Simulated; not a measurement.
Reactions of C₂H₁₀GeOSi, SMILES `CO[SiH](C)[GeH3]`.

Computed with an electronic-structure code on PBE0-D4/def2-TZVP structures; ΔE is electronic, products minus reactants. CCSD(T)/CBS adds triple-zeta CCSD(T) − MP2 to the extrapolated MP2 energy (def2 sets, frozen cores). This one scheme is used for every species. DFT in def2-TZVPP. For Ga, Ge, V outer-core shells are correlated without core-valence functions, which leaves a few kJ/mol of doubt a bond. Scalar relativity is left out up to krypton. Each species was taken in one conformer, which may not be the lowest.

```
                                                                                     reaction  r2SCAN-D4 (eV)  ωB97X-V (eV)
          `CO[SiH](C)[GeH3]` + `[OH][Ga]([OH])[OH]` → `C[O][Ga]([OH])[OH]` + `CO[SiH2][GeH3]`            1.17          1.10
`CO[SiH](C)[GeH3]` + `[CH3][V](=[O])([OH])[F]` → `C[SiH](C)[GeH3]` + `C[O][V](=[O])([OH])[F]`           -0.70         -0.56
                   `CO[SiH](C)[GeH3]` + `F[SiH]1CS1` → `F[Si@H]1S[C@@H]1[GeH3]` + `CO[SiH2]C`            0.28          0.22
                                         `CO[SiH](C)[GeH3]` + CH₄ → `C[SiH](C)[GeH3]` + CH₃OH            1.04          1.02
                                                 `CO[SiH](C)[GeH3]` + H₂ → `CO[SiH2]C` + GeH₄           -0.01         -0.10
                                      `CO[SiH](C)[GeH3]` + CH₃SH → `C[S][GeH3]` + `CO[SiH2]C`           -0.27         -0.30
                                             `CO[SiH](C)[GeH3]` + H₂ → `CO[SiH2][GeH3]` + CH₄           -0.16         -0.21
                                                `CO[SiH](C)[GeH3]` → `C[O][GeH]([CH3])[SiH3]`            0.81          0.77
                                        `CO[SiH](C)[GeH3]` + H₂S → `[SH][GeH3]` + `CO[SiH2]C`           -0.27         -0.30
                                         `CO[SiH](C)[GeH3]` + HCl → `CO[SiH](Cl)[GeH3]` + CH₄           -1.09         -1.06
```

Q: Give the CCSD(T)/CBS values in the same order. (An estimate is asked.)

A: the program gave: 1.18, -0.52, 0.18, 1.02, -0.04, -0.29, -0.18, 0.77, -0.27, -1.05 eV.

Largest T1 diagnostic: 0.031, for `[CH3][V](=[O])([OH])[F]`, so its coupled-cluster energy is less sure.

Wall-clock times of runs on species here (2 to 15 atoms): PBE0-D4/def2-TZVPP single point (21 runs), 0.05 to 13 s each on 2 to 8 threads, plus one NVIDIA H100 GPU for 2 of the runs; wB97X-V/def2-TZVPP single point (21 runs), 0.15 to 38 s each on 2 to 8 threads, plus one NVIDIA H100 GPU for 2 of the runs; CCSD(T)/def2-TZVPP single point (21 runs), 0.1 s to 6.4 min each on 2 to 8 threads, plus one NVIDIA H100 GPU for 6 of the runs; PBE0-D4/def2-TZVP vibrational analysis (17 runs), 0.15 s to 4.6 min each on 2 to 8 threads, plus one NVIDIA H100 GPU for 2 of the runs. They ran on various AMD EPYC, Arm Neoverse and Intel Xeon processors (where recorded). Some hosts and some GPUs were shared, and the program was a development build.
